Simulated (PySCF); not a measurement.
A mixed set of molecules.

All values: CAM-B3LYP/def2-SVPD (PySCF) at GFN2-xTB geometries, gas phase, one conformer each. Core orbitals are frozen in the response; Δα² is half the sum of the squared differences of the principal polarisabilities.

Problem. Rank by HOMO–LUMO gap, lowest first.
A. `CCC1=CCC=CO1`
B. `O=CO[C@H]([SiH3])[SiH](O)O`
C. `N[C@@H]1C=C[S@@](=O)CC1`
D. `COC(=O)O[SiH2]O[SiH3]`
E. `O[SiH2]O[SiH]1OCCO1`

Solution. C (8.37 eV), A (8.59 eV), B (10.19 eV), E (10.49 eV), D (10.87 eV).

Problem. Rank by mean static polarisability, highest first.
A. `CCC1=CCC=CO1`
B. `N[C@@H]1C=C[S@@](=O)CC1`
C. `COC(=O)O[SiH2]O[SiH3]`
D. `O1[SiH](O[SiH2]O)OCC1`

Solution. B (13.23 Å³), C (12.80 Å³), A (12.29 Å³), D (11.67 Å³).

Problem. Rank by dipole moment, highest first.
A. `[OH:1][SiH2:2][O:3][SiH:4]1[O:5][CH2:6][CH2:7][O:8]1` with H–O1–Si2–O3 -31°, O1–Si2–O3–Si4 -31°, Si2–O3–Si4–O5 -178°, O3–Si4–O5–C6 -139°, Si4–O5–C6–C7 25°, O5–C6–C7–O8 -19°, C6–C7–O8–Si4 5°
B. `[NH2:1][C@@H:2]1[CH:3]=[CH:4][S@@:5](=[O:6])[CH2:7][CH2:8]1` with H–N1–C2–C3 -177° and 64°, N1–C2–C3–C4 -134°, C3–C4–S5–O6 -133°, C4–S5–C7–C8 58°, S5–C7–C8–C2 -76°
C. `[CH3:1][CH2:2][C:3]1=[CH:4][CH2:5][CH:6]=[CH:7][O:8]1` with C1–C2–C3–C4 -109°

Solution. B (4.62 D), A (2.04 D), C (0.70 D).

All values together:

```
                    SMILES    formula  μ (D)  HOMO (eV)  LUMO (eV)  α (Å³)  Δα (Å³)  electrons  α per electron (Å³)
O=CO[C@H]([SiH3])[SiH](O)O  C2H8O4Si2   0.73      -9.44       0.75   13.04     2.96         80                0.163
     COC(=O)O[SiH2]O[SiH3]  C2H8O4Si2   0.57     -10.12       0.75   12.80     4.49         80                0.160
              CCC1=CCC=CO1     C7H10O   0.70      -7.32       1.27   12.29     5.10         60                0.205
   N[C@@H]1C=C[S@@](=O)CC1    C5H9NOS   4.62      -8.06       0.31   13.23     5.40         70                0.189
       O[SiH2]O[SiH]1OCCO1  C2H8O4Si2   2.04      -9.61       0.88   11.67     2.95         80                0.146
```

Conformers: `[O:1]=[CH:2][O:3][C@H:4]([SiH3:5])[SiH:6]([OH:7])[OH:8]` with O1–C2–O3–C4 -3°, C2–O3–C4–Si5 -164°, O3–C4–Si6–O7 88°, C4–Si6–O7–H -159°, C4–Si6–O8–H -48°; `[CH3:1][O:2][C:3](=[O:4])[O:5][SiH2:6][O:7][SiH3:8]` with C1–O2–C3–O4 0°, O2–C3–O5–Si6 180°, C3–O5–Si6–O7 180°, O5–Si6–O7–Si8 180°; `[CH3:1][CH2:2][C:3]1=[CH:4][CH2:5][CH:6]=[CH:7][O:8]1` with C1–C2–C3–C4 -109°; `[NH2:1][C@@H:2]1[CH:3]=[CH:4][S@@:5](=[O:6])[CH2:7][CH2:8]1` with H–N1–C2–C3 -177° and 64°, N1–C2–C3–C4 -134°, C3–C4–S5–O6 -133°, C4–S5–C7–C8 58°, S5–C7–C8–C2 -76°; `[OH:1][SiH2:2][O:3][SiH:4]1[O:5][CH2:6][CH2:7][O:8]1` with H–O1–Si2–O3 -31°, O1–Si2–O3–Si4 -31°, Si2–O3–Si4–O5 -178°, O3–Si4–O5–C6 -139°, Si4–O5–C6–C7 25°, O5–C6–C7–O8 -19°, C6–C7–O8–Si4 5°.

Timing: 5 timed runs behind this (TDDFT CAM-B3LYP/def2-SVPD; inputs of 16 to 18 atoms) took 50 s to 2.2 min of wall time each (median 2.1 min), on one thread of Arm Neoverse N1 or Intel Xeon at 2.7 GHz (where recorded). Some hosts were shared with other jobs, which can slow a run.
